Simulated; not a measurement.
Results of a calculation; reference values are marked as such.
Cd18+, configuration [Ar] 3d10 4s2. Level of theory: scalar-relativistic Kohn-Sham, exchange-only r2SCAN, spin-unpolarised, spherical densities, finite nucleus; meta-GGA in the generalised Kohn-Sham scheme; Fermi nuclear charge, rms radius 4.6087 fm (a radial shooting solver on a logarithmic mesh with Libxc functionals).

Normalised radial functions P(r) = r R(r), r in bohr:

r	3s	3d	4s
0.001179	0.1317	0.0000	0.0673
0.001511	0.1633	0.0000	0.0835
0.001936	0.2016	0.0000	0.1031
0.002461	0.2457	0.0001	0.1256
0.003154	0.2989	0.0001	0.1528
0.004042	0.3598	0.0002	0.1839
0.005179	0.4270	0.0005	0.2182
0.006584	0.4950	0.0009	0.2529
0.008437	0.5624	0.0019	0.2872
0.01081	0.6169	0.0037	0.3148
0.01374	0.6431	0.0072	0.3277
0.01761	0.6230	0.0141	0.3167
0.02257	0.5308	0.0271	0.2685
0.02869	0.3514	0.0501	0.1753
0.03677	0.0619	0.0925	0.0255
0.04712	-0.3164	0.1658	-0.1689
0.06038	-0.7178	0.2861	-0.3721
0.07676	-1.0107	0.4636	-0.5134
0.09836	-1.0544	0.7210	-0.5152
0.126	-0.6988	1.0449	-0.2999
0.1602	0.0289	1.3804	0.1036
0.2053	0.9673	1.6663	0.5711
0.2631	1.7058	1.7837	0.8120
0.3345	1.9054	1.6591	0.5916
0.4286	1.5445	1.2977	-0.1026
0.5493	0.9060	0.8215	-0.9201
0.7039	0.3699	0.3994	-1.3628
0.8948	0.1041	0.1454	-1.1985
1.147	0.0171	0.0343	-0.6681
1.469	0.0015	0.0047	-0.2252
1.868	0.0001	0.0004	-0.0445
2.394	0.0000	0.0000	-0.0041

3s: eigenvalue -1204.8 eV, 2 radial nodes at r = 0.0384, 0.159 bohr, <r> = 0.354 bohr, 90 % of the charge inside 0.519 bohr. 3d: eigenvalue -859.04 eV, 0 radial nodes, <r> = 0.327 bohr, 90 % of the charge inside 0.513 bohr. 4s: eigenvalue -503.34 eV, 3 radial nodes at r = 0.0381, 0.152, 0.416 bohr, <r> = 0.768 bohr, 90 % of the charge inside 1.09 bohr.

The run behind this needed 0.06 s on one thread of Arm Neoverse V2. The host was shared with other jobs.
